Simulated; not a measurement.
Spin states of SbF5, started from a rough parent molecule geometry. Each multiplicity (1, 3) was relaxed separately from this start (or a copy with other small noise):

```xyz
6

Sb    -0.0258    -0.0409    -0.0207
F      1.2911    -0.7919     1.2202
F     -1.3019     0.7977    -1.1622
F      0.2117     1.7061     0.8838
F      1.1089    -0.4624    -1.5165
F     -1.2839    -1.2085     0.5953
```

Charge 0. Energies are electronic, without zero-point terms. Runs at multiplicity 5 are not shown (unconverged, doubtful or too high), so this orders the listed states alone. The multiplicity alone is fixed; the spatial state is the one that the search reached.

**Question.** What spin state does PBE0/def2-TZVP with def2 ECPs (unrestricted) prefer here?

**Answer.** Singlet < triplet. The singlet lies lowest; the triplet follows 90.3 kcal/mol above it.

| state | ΔE (kcal/mol) | <S²> | point group | bonding | Hessian |
|---|---|---|---|---|---|
| singlet | 0.0 | 0.00 | D3h | same bonds, trigonal bipyramidal | minimum |
| triplet | 90.3 | 2.01 | Cs | same bonds, square pyramidal | minimum |

- singlet: distances Sb1–F2 1.859 Å, Sb1–F3 1.859 Å, Sb1–F4 1.849 Å, Sb1–F5 1.849 Å, Sb1–F6 1.849 Å; angles at Sb1 90, 90, 90, 90, 90, 90, 120, 120, 120, 180°.
- triplet: distances Sb1–F2 2.124 Å, Sb1–F3 1.898 Å, Sb1–F4 2.124 Å, Sb1–F5 1.898 Å, Sb1–F6 1.853 Å; angles at Sb1 55, 89, 89, 94, 94, 100, 100, 105, 155, 155°.

Spin–orbit coupling is left out, which matters for heavy atoms.
